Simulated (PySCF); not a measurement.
Isomers of C7H10OSSi, mass 170.022 u with the commonest isotopes. Method: PBE0/pcSseg-1 in PySCF (dipole) on a GFN2-xTB geometry, gas phase. One conformer each, none proved a minimum here; rigid rotors.

**Question.** Order these by rotational constant B, smallest first.
A. `[CH2:1]=[C:2]1[CH:3]=[C:4]([O:5][SiH3:6])/[C:7]1=[CH:8]\[S:9][CH3:10]` with C3–C4–O5–Si6 0°, C7–C8–S9–C10 180°
B. `[CH3:1][C:2]#[C:3]/[CH:4]=[CH:5]\[Si@H:6]1[O:7][CH2:8][CH2:9][S:10]1` with C4–C5–Si6–O7 162°, C5–Si6–O7–C8 139°, Si6–O7–C8–C9 -41°, O7–C8–C9–S10 45°, C8–C9–S10–Si6 -27°
C. `[cH:1]1[cH:2][o:3][c:4]([Si@H:5]2[CH2:6][CH2:7][CH2:8][S:9]2)[cH:10]1` with O3–C4–Si5–C6 82°, C4–Si5–C6–C7 99°, Si5–C6–C7–C8 44°, C6–C7–C8–S9 -55°, C7–C8–S9–Si5 36°
D. `[CH3:1][Si@@:2]([OH:3])([SH:4])[c:5]1[cH:6][cH:7][cH:8][cH:9][cH:10]1` with C1–Si2–O3–H 59°, C1–Si2–S4–H 175°, C1–Si2–C5–C6 118°
E. `[CH3:1]/[CH:2]=[CH:3]\[SiH2:4][C:5]#[C:6][C:7](=[S:8])[O:9][CH3:10]` with C2–C3–Si4–C5 -165°, C6–C7–O9–C10 179°
F. `[CH:1]#[C:2][CH2:3][C@@H:4]1[CH2:5][SiH2:6][CH:7]=[CH:8][S@@:9]1=[O:10]` with C2–C3–C4–C5 -64°, C3–C4–C5–Si6 -150°, C4–C5–Si6–C7 -26°, C5–Si6–C7–C8 43°, C7–C8–S9–O10 32°

**Answer.** E (298.1 MHz), B (516.2 MHz), C (593.1 MHz), D (612.1 MHz), A (668.0 MHz), F (707.3 MHz).

**Question.** Order these by dipole moment, smallest first.
A. `[cH:1]1[cH:2][o:3][c:4]([Si@H:5]2[CH2:6][CH2:7][CH2:8][S:9]2)[cH:10]1` with O3–C4–Si5–C6 82°, C4–Si5–C6–C7 99°, Si5–C6–C7–C8 44°, C6–C7–C8–S9 -55°, C7–C8–S9–Si5 36°
B. `[CH3:1][Si@@:2]([OH:3])([SH:4])[c:5]1[cH:6][cH:7][cH:8][cH:9][cH:10]1` with C1–Si2–O3–H 59°, C1–Si2–S4–H 175°, C1–Si2–C5–C6 118°
C. `[CH3:1][C:2]#[C:3]/[CH:4]=[CH:5]\[Si@H:6]1[O:7][CH2:8][CH2:9][S:10]1` with C4–C5–Si6–O7 162°, C5–Si6–O7–C8 139°, Si6–O7–C8–C9 -41°, O7–C8–C9–S10 45°, C8–C9–S10–Si6 -27°
D. `[CH3:1]/[CH:2]=[CH:3]\[SiH2:4][C:5]#[C:6][C:7](=[S:8])[O:9][CH3:10]` with C2–C3–Si4–C5 -165°, C6–C7–O9–C10 179°
E. `[CH:1]#[C:2][CH2:3][C@@H:4]1[CH2:5][SiH2:6][CH:7]=[CH:8][S@@:9]1=[O:10]` with C2–C3–C4–C5 -64°, C3–C4–C5–Si6 -150°, C4–C5–Si6–C7 -26°, C5–Si6–C7–C8 43°, C7–C8–S9–O10 32°
F. `[CH3:1][C@@H:2]1[CH2:3][S:4][Si@@H:5]1[c:6]1[cH:7][cH:8][cH:9][o:10]1` with S4–Si5–C6–C7 -21°, C1–C2–C3–S4 -112°, C2–C3–S4–Si5 -7°, C3–S4–Si5–C6 122°, C1–C2–Si5–S4 111°

**Answer.** C (0.52 D), B (1.28 D), D (1.77 D), A (1.98 D), F (2.36 D), E (3.15 D).

**Question.** Order these by rotational constant C, smallest first.
A. `[CH2:1]=[C:2]1[CH:3]=[C:4]([O:5][SiH3:6])/[C:7]1=[CH:8]\[S:9][CH3:10]` with C3–C4–O5–Si6 0°, C7–C8–S9–C10 180°
B. `[CH:1]#[C:2][CH2:3][C@@H:4]1[CH2:5][SiH2:6][CH:7]=[CH:8][S@@:9]1=[O:10]` with C2–C3–C4–C5 -64°, C3–C4–C5–Si6 -150°, C4–C5–Si6–C7 -26°, C5–Si6–C7–C8 43°, C7–C8–S9–O10 32°
C. `[CH3:1]/[CH:2]=[CH:3]\[SiH2:4][C:5]#[C:6][C:7](=[S:8])[O:9][CH3:10]` with C2–C3–Si4–C5 -165°, C6–C7–O9–C10 179°
D. `[CH3:1][C:2]#[C:3]/[CH:4]=[CH:5]\[Si@H:6]1[O:7][CH2:8][CH2:9][S:10]1` with C4–C5–Si6–O7 162°, C5–Si6–O7–C8 139°, Si6–O7–C8–C9 -41°, O7–C8–C9–S10 45°, C8–C9–S10–Si6 -27°
E. `[CH3:1][Si@@:2]([OH:3])([SH:4])[c:5]1[cH:6][cH:7][cH:8][cH:9][cH:10]1` with C1–Si2–O3–H 59°, C1–Si2–S4–H 175°, C1–Si2–C5–C6 118°
F. `[cH:1]1[cH:2][o:3][c:4]([Si@H:5]2[CH2:6][CH2:7][CH2:8][S:9]2)[cH:10]1` with O3–C4–Si5–C6 82°, C4–Si5–C6–C7 99°, Si5–C6–C7–C8 44°, C6–C7–C8–S9 -55°, C7–C8–S9–Si5 36°

**Answer.** C (282.9 MHz), A (418.5 MHz), D (456.2 MHz), F (540.7 MHz), E (560.8 MHz), B (613.9 MHz).

```
                       SMILES  point group  Ia (u·Å²)  Ib (u·Å²)  Ic (u·Å²)      κ  μa (D)  μb (D)  μc (D)
       C/C=C\[SiH2]C#CC(=S)OC           C1     188.16    1695.45    1786.15  -0.99    1.06    1.11    0.89
        CC#C/C=C\[Si@H]1OCCS1           C1     265.56     979.06    1107.80  -0.92    0.40    0.02    0.33
     C=C1C=C(O[SiH3])/C1=C\SC           Cs     459.88     756.60    1207.53  -0.27    0.04    0.59    0.00
        c1coc([Si@H]2CCCS2)c1           C1     226.18     852.16     934.60  -0.94    0.20    1.49    1.29
C#CC[C@@H]1C[SiH2]C=C[S@@]1=O           C1     273.57     714.53     823.22  -0.85    1.38    1.16    2.58
        C[Si@@](O)(S)c1ccccc1           C1     297.11     825.60     901.22  -0.91    0.37    1.12    0.50
    C[C@@H]1CS[Si@@H]1c1ccco1           C1     258.67     813.10     883.76  -0.93    1.19    2.02    0.31
```

Timing: 7 timed runs behind this (PBE0/pcSseg-1 NMR shielding; inputs of 20 atoms) took 61 s to 1.9 min of wall time each (median 94 s), on one thread of Arm Neoverse N1 or Arm Neoverse V1. The hosts were shared with other jobs, which can slow a run.
